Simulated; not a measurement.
Db VII, 99 electrons, occupied as [Rn] 5f13 (the NIST ground configuration).

Method: scalar-relativistic Kohn-Sham, LDA (Slater exchange, Perdew-Wang correlation), spin-polarised, spherical densities, finite nucleus; open shells are filled with parallel spins first (spin-orbit coupling, left out, can overturn this in heavy ions); Fermi nuclear charge, rms radius 5.96 fm (estimated from 0.836 A^(1/3) + 0.57 fm); computed with a radial shooting solver on a logarithmic mesh with Libxc functionals.

Energy parts (eV):
part                       energy
total                 -1072719.90
kinetic                1349645.18
electron-nucleus      -2789321.90
Hartree                 382799.64
exchange-correlation    -15842.81

Orbitals (lengths in bohr, moments of r in powers of bohr):
| orbital | occ. | eigenvalue (eV) | <r^4> |
|---|---|---|---|
| 1s up | 1 | -161589.5 | 9.336e-08 |
| 1s down | 1 | -161589.5 | 9.336e-08 |
| 2s up | 1 | -31953.98 | 0.00001187 |
| 2s down | 1 | -31953.96 | 0.00001187 |
| 2p up | 3 | -25074.70 | 0.00001276 |
| 2p down | 3 | -25074.69 | 0.00001276 |
| 3s up | 1 | -8455.367 | 0.0004188 |
| 3s down | 1 | -8455.173 | 0.0004188 |
| 3p up | 3 | -6599.799 | 0.0005661 |
| 3p down | 3 | -6599.591 | 0.0005661 |
| 3d up | 5 | -5310.695 | 0.0004479 |
| 3d down | 5 | -5310.523 | 0.0004479 |
| 4s up | 1 | -2373.159 | 0.007965 |
| 4s down | 1 | -2373.015 | 0.007965 |
| 4p up | 3 | -1770.607 | 0.01207 |
| 4p down | 3 | -1770.474 | 0.01207 |
| 4d up | 5 | -1279.652 | 0.01471 |
| 4d down | 5 | -1279.504 | 0.01471 |
| 4f up | 7 | -799.2406 | 0.01413 |
| 4f down | 7 | -799.0385 | 0.01413 |
| 5s up | 1 | -627.4082 | 0.1222 |
| 5s down | 1 | -626.8605 | 0.1221 |
| 5p up | 3 | -430.1346 | 0.2138 |
| 5p down | 3 | -429.4794 | 0.2137 |
| 5d up | 5 | -257.0202 | 0.3896 |
| 5d down | 5 | -256.3162 | 0.3898 |
| 5f up | 7 | -97.9635 | 1.360 |
| 5f down | 6 | -97.3018 | 1.373 |
| 6s up | 1 | -156.8011 | 2.434 |
| 6s down | 1 | -156.2780 | 2.445 |
| 6p up | 3 | -106.7937 | 5.553 |
| 6p down | 3 | -106.4339 | 5.591 |

The highest occupied level is 5f down at -97.302 eV. The spin density at the nucleus is -5.79 e/bohr^3 (1s 0.00, 2s -2.01, 3s -8.16, 4s 5.63, 5s -22.55, 6s 21.30). The density falls to 0.001 e/bohr^3 at r = 2.80 bohr. Summed over all electrons, <r^2> = 37.33 bohr^2, which gives a Langevin (diamagnetic) susceptibility term of -29.6 x 10^-6 cm^3/mol. For comparison, the ionisation energy in NIST's Atomic Spectra Database is 99 eV (theoretical). In exact Kohn-Sham theory the highest level is minus the ionisation energy, but local and semilocal functionals leave it too shallow, through self-interaction and a potential that decays too fast; potentials with the right tail come closer.

The run behind this took 0.32 s on one thread (processor not recorded).
